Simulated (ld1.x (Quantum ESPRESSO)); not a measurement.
**LDA (PZ) RRKJ dataset for At (Z = 85), fully relativistic all-electron reference.**

- Element: astatine (At)
- Generator: ld1.x (Quantum ESPRESSO) 7.5
- Type: norm-conserving RRKJ (Kleinman–Bylander form)
- Functional: LDA (PZ)
- Relativity: fully relativistic
- Frozen core: [Xe] 4f14
- Valence charge: 17
- Reference configuration: 5d10 6s2 6p2 (charge +3)
- Partial waves: 6s (bound): rc 1.30 bohr; 6p (bound): rc 2.05 bohr; 5d (bound): rc 1.75 bohr
- Local potential: the d channel
- Core correction: Bessel-smoothed model core inside 0.75 bohr
- rho0: 0.005

Open shells are filled in proportion to 2j + 1 (rel_dist='average').

(1) Does the generator finish with these settings?

Results:

(1) No. ld1.x (Quantum ESPRESSO) 7.5 stopped with "compute_chi: n is too large": the Bessel-function wave could not be built (negative determinant in compute_phi), and the routine for χ then failed on it.

The calculation behind this lasted 0.13 s of wall time on one thread (processor not recorded).
